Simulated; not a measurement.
Species: CH3F3GeO, net charge 0, singlet state. SMILES: C[O][Ge]([F])([F])[F]
Structure (B3LYP-D3(BJ)/def2-TZVP minimum search):
```xyz
9

C     -2.4285    -0.3701    -0.0785
O     -1.1409    -0.7057    -0.6232
Ge     0.3024     0.0298    -0.0081
F      0.2950     1.7382    -0.1730
F      0.5439    -0.2845     1.6618
F      1.6404    -0.5861    -0.8688
H     -3.1567    -0.9606    -0.6307
H     -2.6492     0.6903    -0.2136
H     -2.4872    -0.6265     0.9808
```
Charge 0, spin multiplicity 1.

Wanted: atomisation energy (electronic, to ground-state atoms), in kJ/mol. Cores are frozen in the correlated levels unless marked. Open shells are spin-unrestricted. Spin-orbit coupling is left out. Frozen are the shells of the preceding noble gas and the d and f shells that filled before the atom's block. No relativistic terms. The coupled-cluster limit lacks core correlation, which all-electron functionals hold. CBS(X,Y): correlation extrapolated as X^-3; Hartree-Fock from the larger set.

```
level                                        program  atomisation energy (kJ/mol)  minus last row
------------------------------------  --------------  ---------------------------  --------------
HF/cc-pVQZ                                   unnamed                       2442.0         -1077.5
B97M-V/def2-TZVPD                            unnamed                       3462.8           -56.7
PBE0-D3(BJ)/def2-TZVPD               unnamed + dftd3                       3422.6           -96.9
B2GP-PLYP/def2-TZVPD                         unnamed                       3428.9           -90.6
CCSD/6-31G                                   unnamed                       2859.0          -660.5
CCSD(T)/cc-pVQZ                              unnamed                       3472.4           -47.1
CCSD(T)/CBS(aug-cc-pVTZ,aug-cc-pVQZ)         unnamed                       3519.5             0.0
```
